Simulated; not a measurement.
Relaxation path of Li2O4 (start arrangement: linear chain, atoms in the order Li-O-O-O-O-Li). Method: PBE0-D3(BJ)/def2-TZVP, restricted.

```xyz
6

Li     0.0000     0.0000    -3.8958
O      0.0000     0.0000    -2.3375
O      0.0000     0.0000    -0.7792
O      0.0000     0.0000     0.7792
O      0.0000     0.0000     2.3375
Li     0.0000     0.0000     3.8958
```
Charge 0, spin multiplicity 1.

Energy above the end point at the optimiser's evaluations (trial steps that it rejected included):

(evaluation, kcal/mol): (1, 56.88); (2, 33.97); (3, 17.59); (4, 2.73); (5, 0.04); (6, 0.42); (7, 0.00); (8, 0.00)

Distances along the way (Å):

```json
[
 {"evaluation": "1", "O3–O4": "1.56"},
 {"evaluation": "2", "O3–O4": "1.64"},
 {"evaluation": "3", "O3–O4": "2.03"},
 {"evaluation": "5", "O3–O4": "2.14"},
 {"evaluation": "6", "O3–O4": "2.29"},
 {"evaluation": "8", "O3–O4": "2.17"}
]
```

Outcome: it ends as a complex of LiO2 + LiO2 (closest contact O3···O4 2.2 Å); first-order saddle, 117i cm⁻¹ (D∞h). This linear structure has bending modes that are not degenerate, as happens for one component of a Π or Δ state; one real determinant describes such a state only in part, and the triplet of the same configuration is expected lower. The multiplicity was held at 1; other spin states were not compared, and one may lie lower. The symmetry of the start probably held the run here. Following the imaginary modes down leads 109.8 kcal/mol lower, to a minimum (three-dimensional, 10 bonds (2 Li with 4 neighbours, 4 O with 3 neighbours); D2h).
